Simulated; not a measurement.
The first iterations of a band of CH₅ClNSb (9 atoms, charge 0, multiplicity 1).

Level of theory: RKS r2SCANh-D4/def2-SVP.

```json
{
 "movable images": "7",
 "climbing image": "yes",
 "spring": "5.0 eV/Å²",
 "optimiser": "quadratic models (default)",
 "start path": "IDPP",
 "force threshold": "0.05 eV/Å",
 "iteration limit": "33",
 "end points": "relaxed"
}
```

Initial state:

```xyz
9
Properties=species:S:1:pos:R:3
N -0.279 1.915 0.345
Sb 0.899 0.320 0.874
C -0.167 -1.325 -0.135
Cl 0.969 -2.706 -0.281
H -0.645 1.885 -0.604
H -1.057 2.057 0.984
H 1.897 0.508 -0.506
H -1.032 -1.660 0.450
H -0.495 -1.041 -1.143
```

Final state:

```xyz
9
Properties=species:S:1:pos:R:3
N -0.779 1.574 0.260
Sb 0.782 0.382 0.882
C -0.051 -1.390 -0.092
Cl 1.222 -2.639 -0.252
H -0.651 1.974 -0.667
H -0.947 2.342 0.905
H 1.808 0.653 -0.474
H -0.869 -1.804 0.511
H -0.428 -1.138 -1.090
```

| iteration | highest image above the first end (eV) | largest band force component (eV/Å) |
| --- | --- | --- |
| 1 | 0.062 | 0.276 |
| 2 | 0.059 | 0.287 |

Does the band converge within its limit, and where does its top end?

The forces met the threshold. It ended after 5 iterations with the highest image 0.048 eV above the first end. A vibrational analysis at the climbing image gives one clearly imaginary mode, 402i cm⁻¹: a first-order saddle point.

Run time: 3.4 min on 2 threads of Intel(R) Xeon(R) Platinum 8488C (Sapphire Rapids), on a shared host, peak memory 0.26 GiB.
